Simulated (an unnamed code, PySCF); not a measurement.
Constitutional and geometric isomers with formula H6O2Si3. Gas-phase values, no solvent. One relaxed conformer stands for each flexible species; it need not be the lowest. Strings in code marks are SMILES.

Quantity: electronic energy of isomers of H6O2Si3 relative to `O1[SiH2]O[SiH2][SiH2]1`, in eV. The restricted reference of `O[SiH](O)[SiH]=[SiH2]` is unstable towards unrestricted orbitals.

Level 1: PBE-D3(BJ)/def2-TZVP // B3LYP-D3(BJ)/def2-TZVP (PySCF)
Level 2: frozen-core MP2/cc-pVTZ // B3LYP-D3(BJ)/def2-TZVP (unnamed code)
Level 3: PBE/6-31G* // B3LYP-D3(BJ)/def2-TZVP (PySCF)
Level 4: HF/cc-pVTZ // B3LYP-D3(BJ)/def2-TZVP (unnamed code)

| species | level 1 | level 2 | level 3 | level 4 |
|---|---|---|---|---|
| `O[Si@@]1([SiH3])O[SiH2]1` (H–O–Si–Si torsion 178°) | 2.28 | [?] | 2.21 | 3.08 |
| `O=[Si](O)[SiH2][SiH3]` (Si–Si–O–H torsion -178°, O–Si–Si–Si torsion -108°) | 2.53 | 3.00 | [?] | [?] |
| `O[SiH]1[SiH2]O[SiH2]1` (H–O–Si–Si torsion 44°) | 1.56 | 1.88 | 1.52 | 2.11 |
| `O=[SiH][Si@@H](O)[SiH3]` (O–Si–Si–Si torsion 119°, Si–Si–O–H torsion -2°) | [?] | [?] | 3.12 | 4.21 |
| `O=[Si]([SiH3])[SiH2]O` (Si–Si–Si–O torsion 1°, Si–Si–O–H torsion -179°) | 3.22 | 3.69 | 3.06 | [?] |
| `O=[SiH]O[SiH2][SiH3]` (O–Si–O–Si torsion 0°, Si–O–Si–Si torsion 0°) | 1.97 | 2.20 | [?] | 2.52 |
| `O[SiH](O)[SiH]=[SiH2]` | 3.01 | 3.46 | 3.01 | 3.94 |
| `O[Si@@H]1O[SiH2][SiH2]1` (H–O–Si–Si torsion 179°) | 1.20 | 1.47 | [?] | 1.74 |

Task: Complete the blanks.

Result: 
- `O[Si@@]1([SiH3])O[SiH2]1` (H–O–Si–Si torsion 178°), level 2: 2.70
- `O=[Si](O)[SiH2][SiH3]` (Si–Si–O–H torsion -178°, O–Si–Si–Si torsion -108°), level 3: 2.43
- `O=[Si](O)[SiH2][SiH3]` (Si–Si–O–H torsion -178°, O–Si–Si–Si torsion -108°), level 4: 3.51
- `O=[SiH][Si@@H](O)[SiH3]` (O–Si–Si–Si torsion 119°, Si–Si–O–H torsion -2°), level 1: 3.19
- `O=[SiH][Si@@H](O)[SiH3]` (O–Si–Si–Si torsion 119°, Si–Si–O–H torsion -2°), level 2: 3.70
- `O=[Si]([SiH3])[SiH2]O` (Si–Si–Si–O torsion 1°, Si–Si–O–H torsion -179°), level 4: 4.15
- `O=[SiH]O[SiH2][SiH3]` (O–Si–O–Si torsion 0°, Si–O–Si–Si torsion 0°), level 3: 1.89
- `O[Si@@H]1O[SiH2][SiH2]1` (H–O–Si–Si torsion 179°), level 3: 1.16
